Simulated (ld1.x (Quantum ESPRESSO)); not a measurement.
# BP86 ultrasoft dataset for zirconium, scalar-relativistic all-electron reference.

Zr, ultrasoft, made with ld1.x (Quantum ESPRESSO) 7.5 (BP86, scalar-relativistic). Core [Ar] 3d10, reference 4s2 4p6 4d2 5s2 5p0. Waves: 4s (bound): rcut 1.55, rcutus 1.75 bohr; 5s (bound): rcut 1.55, rcutus 1.75 bohr; 4p (bound): rcut 1.90, rcutus 2.05 bohr; 5p (bound, empty): rcut 1.90, rcutus 2.05 bohr; 4d (bound): rcut 1.55, rcutus 1.68 bohr; 4d channel at 1.3 Ry: rcut 1.55, rcutus 1.68 bohr. Local part: all-electron potential smoothed inside 1.35 bohr (lloc = -1). Core correction: Bessel-smoothed model core, default radius (core density twice the valence density). Augmentation charge: built from norm-conserving waves at rcut, not smoothed further.

All-electron outer shells of the reference configuration (BP86, scalar-relativistic, ld1.x):

| shell | level (eV) | outermost node (bohr) | outermost maximum (bohr) |
| --- | --- | --- | --- |
| 3p | -317.82 | 0.18 | 0.40 |
| 3d | -174.88 | – | 0.35 |
| 4s | -54.61 | 0.55 | 1.08 |
| 4p | -32.55 | 0.56 | 1.17 |
| 5s | -4.58 | 1.47 | 3.15 |
| 4d | -3.72 | 0.58 | 1.61 |
| 5p | -1.56 | 1.70 | 4.15 |

Is the overlap operator S = 1 + Σ q|β⟩⟨β| positive definite (Bessel basis up to 400 Ry)?

No: its lowest eigenvalue is -0.029, in the p channel, so the generalised eigenproblem breaks down once the basis is large enough.

Tests: 4s2 4p6 4d2 5s1 5p0; 4s2 4p6 4d2 5s0 5p0; 4s2 4p6 4d1 5s0 5p0; 4s2 4p6 4d1 5s2 5p0; 4s2 4p5 4d2 5s2 5p0; 4s2 4p6 4d2 5s1 5p1; 4s2 4p6 4d0 5s0 5p0. Which has the largest error in its energy relative to the reference configuration, and how large is it?

4s2 4p6 4d0 5s0 5p0, with +2216 meV (all-electron minus pseudo) on +77.32 eV.

A Bessel basis up to 400 Ry misses an occupied level by 0.96 Ry, so cutoffs and ghosts were not judged. Its overlap operator is not positive definite in a basis up to 400 Ry (lowest eigenvalue p -0.03), so the file is unfit for use: the generalised eigenproblem breaks down once the basis is large enough, and its test numbers describe a broken file. The potential misses its own reference levels by up to 1.1 eV, so it is not fit for use.

The run behind this needed 2.4 s (wall time) on one thread (processor not recorded).
